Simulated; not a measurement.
Excited configurations of Ac: one electron is placed in a higher orbital outside [Rn] 7s2. The ground configuration is [Rn] 6d1 7s2. Calculated with a radial shooting solver on a logarithmic mesh with Libxc functionals: scalar-relativistic Kohn-Sham, PBEsol, spin-polarised, spherical densities, finite nucleus; open shells are filled with parallel spins first (spin-orbit coupling, left out, can overturn this in heavy ions); Fermi nuclear charge, rms radius 5.6697 fm. Excitation = E - E(ground); binding = E(ion) - E, where the ion is the core of charge +1; n* = 1/sqrt(2 binding) in atomic units, and the quantum defect is n - n*.

outer orbital  excitation (eV)  binding (eV)     n*  <r> (bohr)
6f                       4.300         0.968  3.749       16.23
7p                       1.440         3.828  1.885       5.683
7d                       3.730         1.538  2.974       11.20
7f                       4.585         0.683  4.464       27.50

The Delta-SCF ionisation energy is 5.268 eV (NIST Atomic Spectra Database: 5.380 eV, measured). Self-interaction in the functional shifts the binding energies and quantum defects, so they are the method's values and not measured ones. Open shells are spherical and high-spin; term and fine-structure splittings are not resolved. Spin-orbit splitting is averaged out at the scalar-relativistic level.

Time and hardware: 6 timed runs behind this needed 0.24 to 0.4 s of wall time each (median 0.26 s), on one thread (processor not recorded).
